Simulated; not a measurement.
Reactions of H4SSeSi (`S[SiH2][SeH]`).

Calculated with an electronic-structure code (gas phase, PBE0-D4/def2-TZVP geometries, no zero-point term in ΔE). CCSD(T)/CBS adds triple-zeta CCSD(T) − MP2 to the extrapolated MP2 energy (def2 sets, frozen cores). This one scheme is used for every species. DFT in def2-TZVPP. B3LYP here is the variant with VWN-RPA as its local correlation; programs differ in this. Elements past krypton have def2 core potentials. For Ge, Se, Sn outer-core shells are correlated without core-valence functions, which leaves a few kJ/mol of doubt a bond. Scalar relativity is left out up to krypton. Each species was taken in one conformer, which may not be the lowest.

```json
{"reaction": "`S[SiH2][SeH]` + `[F][GeH2][SiH2]Cl` → `[F][GeH2][SiH2]S` + `Cl[SiH2][SeH]`", "CCSD(T)/CBS(def2) (eV)": "0.01"}
{"reaction": "`S[SiH2][SeH]` + `[CH3][AlH][CH3]` → `[CH3][Al]([CH3])[SeH]` + `[SiH3]S`", "CCSD(T)/CBS(def2) (eV)": "-0.75"}
{"reaction": "`S[SiH2][SeH]` + `C#CC(N)C=C` → `C=CC(N)[SeH]` + `C#C[SiH2]S`", "CCSD(T)/CBS(def2) (eV)": "0.41"}
{"reaction": "`S[SiH2][SeH]` + `O[SiH3]` → `[SiH3]O[SiH2]S` + H₂Se", "CCSD(T)/CBS(def2) (eV)": "?"}
{"reaction": "`S[SiH2][SeH]` + `C[Si](C)(F)[AlH2]` → `[AlH2][SiH2]S` + `C[Si](C)(F)[SeH]`", "CCSD(T)/CBS(def2) (eV)": "?"}
{"reaction": "`S[SiH2][SeH]` + `C[SiH3]` → `C[SiH2][SiH2]S` + H₂Se", "CCSD(T)/CBS(def2) (eV)": "0.66"}
{"reaction": "`S[SiH2][SeH]` + `CN[SiH2][SiH3]` → `C[SiH](S)[SeH]` + `N[SiH2][SiH3]`", "CCSD(T)/CBS(def2) (eV)": "-0.96"}
{"reaction": "`S[SiH2][SeH]` + `N[SiH2][AlH2]` → `N[SiH2][AlH][SeH]` + `[SiH3]S`", "CCSD(T)/CBS(def2) (eV)": "?"}
{"reaction": "`S[SiH2][SeH]` + `O[SiH2][SnH2][Cl]` → `O[SiH2][SiH2][SeH]` + `[SH][SnH2][Cl]`", "CCSD(T)/CBS(def2) (eV)": "0.23"}
{"reaction": "`S[SiH2][SeH]` + `CB(F)CCl` → `FB(CCl)[SiH2]S` + `C[SeH]`", "CCSD(T)/CBS(def2) (eV)": "1.50"}
```

Question: Fill in the missing values. (Estimate.)

Answer: the program gave: `S[SiH2][SeH]` + `O[SiH3]` → `[SiH3]O[SiH2]S` + H₂Se: -0.56 eV; `S[SiH2][SeH]` + `C[Si](C)(F)[AlH2]` → `[AlH2][SiH2]S` + `C[Si](C)(F)[SeH]`: -0.28 eV; `S[SiH2][SeH]` + `N[SiH2][AlH2]` → `N[SiH2][AlH][SeH]` + `[SiH3]S`: -0.71 eV.

Largest T1 diagnostic: 0.013, for `FB(CCl)[SiH2]S`.

Wall-clock times of runs on species here (3 to 13 atoms): PBE0-D4/def2-TZVPP single point (29 runs), 0.56 to 7.5 s each on 2 to 4 threads, plus one NVIDIA H100 GPU for one of the runs; PBE0-D4/def2-TZVP vibrational analysis (19 runs), 4.5 s to 2.9 min each on 2 to 4 threads, plus one NVIDIA H100 GPU for one of the runs. They ran on various AMD EPYC, Arm Neoverse and Intel Xeon processors (where recorded). Some hosts and some GPUs were shared with other jobs. The program was a development build.
